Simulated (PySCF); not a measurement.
An unknown is described by computed data only.

Formula: C8H12.

* 13C NMR: chemical shifts (computed TMS as zero) by class: 150.3 (1 C), 145.6 (1 C), 139.8 (1 C), 135.9 (1 C), 125.0 (1 C), 118.0 (1 C), 39.6 (1 C), 18.3 (1 C) ppm [GIAO PBE0/pcSseg-1]
* Triplet: lowest triplet excitation (Tamm–Dancoff): 3.12 eV [TDA PBE0/def2-SVPD]
* Dipole: 0.26 D [PBE0/def2-SVPD]
* Polarisability: 105.8 au [PBE0/def2-SVPD]
* 1H NMR: chemical shifts (computed TMS as zero) by class: 7.04 (1 H), 6.22 (1 H), 6.20 (1 H), 5.54 (1 H), 5.47 (1 H), 5.38 (1 H), 5.30 (1 H), 5.28 (1 H), 3.43 (1 H), 1.17 (3 H) ppm [GIAO PBE0/pcSseg-1]
* UV, first state: lowest singlet excitation: 5.42 eV (229 nm, f = 0.751) [TDDFT PBE0/def2-SVPD]
* Rotational structure: rotational constants A, B, C: 4.743, 0.925, 0.869 GHz [GFN2-xTB]

Electronic properties: PySCF, gas phase, density fitting. Levels stand in brackets. NMR shifts are as computed; neighbouring signals can stand in another order in a measured spectrum. One conformer (not necessarily the lowest) at the GFN2-xTB geometry, without solvent, vibrations or thermal averaging. NMR classes are plain means over equivalent atoms (diastereotopic ones count apart unless rotation or inversion swaps them), as if these changed places fast.

Task: What is the compound? Reason from the data.

Result: Numbering: `[CH2:1]=[CH:2]/[CH:3]=[CH:4]\[C@H:5]([CH3:6])[CH:7]=[CH2:8]`. Its formula, C8H12, gives 3 degrees of unsaturation: 0 rings and 3 π bonds in the structure found. 8 carbons fall into 8 classes; from least to most shielded: alkene CH carbon [C7] (150.3 ppm), alkene CH carbon [C4] (145.6 ppm), alkene CH carbon [C2] (139.8 ppm), alkene CH carbon [C3] (135.9 ppm), terminal =CH2 carbon [C1] (125.0 ppm), terminal =CH2 carbon [C8] (118.0 ppm), allylic carbon [C5] (39.6 ppm), methyl carbon [C6] (18.3 ppm). Hydrogen classes from least to most shielded: 1 H on an alkene CH carbon, C2 (7.04 ppm), 1 H on an alkene CH carbon, C7 (6.22 ppm), 1 H on an alkene CH carbon, C3 (6.20 ppm), 1 H on a terminal =CH2 carbon, C1 (5.54 ppm), 1 H on a terminal =CH2 carbon, C1 (5.47 ppm), 1 H on a terminal =CH2 carbon, C8 (5.38 ppm), 1 H on a terminal =CH2 carbon, C8 (5.30 ppm), 1 H on an alkene CH carbon, C4 (5.28 ppm), 1 H on an allylic carbon, C5 (3.43 ppm), 3 H on a methyl carbon, C6 (1.17 ppm). S1 is mainly HOMO→LUMO (weight 0.91); the largest Löwdin shares of the orbital it empties are 0.23 on an alkene CH carbon, 0.23 on a terminal =CH2 carbon, 0.19 on an alkene CH carbon and 0.15 on an alkene CH carbon, of the orbital it fills 0.23 on a terminal =CH2 carbon, 0.20 on an alkene CH carbon, 0.15 on an alkene CH carbon and 0.13 on an alkene CH carbon. The optimised geometry has point group C1 and is an asymmetric top. Structure: `C=C/C=C\[C@H](C)C=C`. Computed isomers that give other values at the same levels: `C=C=C=C(C)CCC` (13C chemical shifts (computed TMS as zero) by class: 185.2 (1 C), 168.8 (1 C), 132.5 (1 C), 92.3 (1 C), 42.3 (1 C), 28.2 (1 C), 23.4 (1 C), 15.4 (1 C) ppm); `C1CC([C@@H]2[C@@H]3C[C@@H]32)C1` (13C chemical shifts (computed TMS as zero) by class: 54.5 (1 C), 28.1 (1 C), 26.9 (2 C), 25.6 (1 C), 17.1 (1 C), 6.1 (2 C) ppm); `C=C[C@H](C)CC#CC` (13C chemical shifts (computed TMS as zero) by class: 154.2 (1 C), 119.6 (1 C), 85.0 (1 C), 83.7 (1 C), 46.7 (1 C), 29.7 (1 C), 22.2 (1 C), 4.8 (1 C) ppm). The assignments are read from this structure; whether some other isomer fits the data as well wasn't checked. The mirror image fits equally.

Conformer computed: `[CH2:1]=[CH:2]/[CH:3]=[CH:4]\[C@H:5]([CH3:6])[CH:7]=[CH2:8]`: C1–C2–C3–C4 180°, C3–C4–C5–C6 -118°, C4–C5–C7–C8 116°.

Wall times with 20 atoms in the input: PBE0/pcSseg-1 NMR shielding (4 runs), 36 to 55 s each; TDDFT PBE0/def2-SVPD, 83 s. They ran on one thread of Arm Neoverse N1 (where recorded). This isn't a like-for-like benchmark. Some hosts were shared with other jobs.
